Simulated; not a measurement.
Exchange energies: the exact (Fock) value of the Kohn-Sham orbitals and density-functional approximations, as 100 (|E| - |E exact|)/|E exact|, negative where the magnitude is too small. Species: Lr3+ [Rn] 5f14; Pm31+ [Ar] 3d10 4s2; Og [Rn] 5f14 6d10 7s2 7p6. All-electron calculation, non-relativistic Kohn-Sham, exchange-only B88, spin-polarised, spherical densities, point nucleus. Program: a radial shooting solver on a logarithmic mesh with Libxc functionals. Every spin shell is full or empty, so the densities are truly spherical. Functionals are evaluated on that one density, not self-consistently.

[
 {"functional": "exact (hartree)", "Lr3+": "-519.296", "Pm31+": "-178.881", "Og": "-645.709"},
 {"functional": "LDA", "Lr3+": "-3.36", "Pm31+": "-5.25", "Og": "-3.22"},
 {"functional": "PW91", "Lr3+": "+0.06", "Pm31+": "-0.09", "Og": "0.00"},
 {"functional": "PW86", "Lr3+": "-0.45", "Pm31+": "-0.22", "Og": "-0.54"},
 {"functional": "AM05", "Lr3+": "-3.20", "Pm31+": "-4.80", "Og": "-3.09"},
 {"functional": "B86b", "Lr3+": "0.00", "Pm31+": "-0.06", "Og": "-0.07"},
 {"functional": "G96", "Lr3+": "+0.50", "Pm31+": "+0.29", "Og": "+0.45"},
 {"functional": "TPSS", "Lr3+": "-0.46", "Pm31+": "-0.35", "Og": "-0.54"},
 {"functional": "revTPSS", "Lr3+": "-0.86", "Pm31+": "-1.00", "Og": "-0.90"},
 {"functional": "SCAN", "Lr3+": "+0.01", "Pm31+": "+0.10", "Og": "-0.09"},
 {"functional": "MS2", "Lr3+": "-0.66", "Pm31+": "-0.65", "Og": "-0.71"},
 {"functional": "Tao-Mo", "Lr3+": "-0.80", "Pm31+": "-0.89", "Og": "-0.85"},
 {"functional": "TASK", "Lr3+": "-1.62", "Pm31+": "-2.28", "Og": "-1.60"},
 {"functional": "MVS", "Lr3+": "+0.05", "Pm31+": "-0.09", "Og": "-0.02"}
]

Cost: 3 timed runs behind this needed 0.36 to 0.73 s of wall time each, on one thread (processor not recorded).
